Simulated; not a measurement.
Task: The mean radii <r> (bohr) of the occupied orbitals of an atom or ion are listed with their occupations. All-electron calculation, Dirac Kohn-Sham, PBE, spin-unpolarised, spherical densities, finite nucleus; Fermi nuclear charge, rms radius of each element as measured or else 0.836 A^(1/3) + 0.57 fm. Program: a radial shooting solver on a logarithmic mesh with Libxc functionals.

orbital  occ.      <r>
1s1/2       2  0.01162
2s1/2       2  0.04784
2p1/2       2  0.03804
2p3/2       4  0.04974
3s1/2       2   0.1253
3p1/2       2   0.1169
3p3/2       4   0.1377
3d3/2       4   0.1180
3d5/2       6   0.1240
4s1/2       2   0.2700
4p1/2       2   0.2666
4p3/2       4   0.3060
4d3/2       4   0.2991
4d5/2       6   0.3103
4f5/2       6   0.2920
4f7/2       8   0.2973
5s1/2       2   0.5461
5p1/2       2   0.5608
5p3/2       4   0.6428
5d3/2       4   0.6982
5d5/2       6   0.7256
6s1/2       2    1.184
6p1/2       2    1.299
6p3/2       4    1.542
5f5/2       6   0.9673
5f7/2       6   0.9947
7s1/2       1    2.780

Name the element and its charge. Open shells, if any, fill j = l - 1/2 first.

Result: Z = 102, nobelium, charge +3: No3+ in [Rn] 5f12 7s1. The 1s radius gives Z: for a bare nucleus <r> = (2 gamma + 1)/(2Z) with gamma = sqrt(1 - (Z/c)^2), 0.01145 bohr for Z = 102, and screening makes it slightly larger (0.01162 here). The occupations add up to 99, and the charge is Z minus that.

Timing: the run behind this took 0.26 s (wall time) on one thread (processor not recorded).
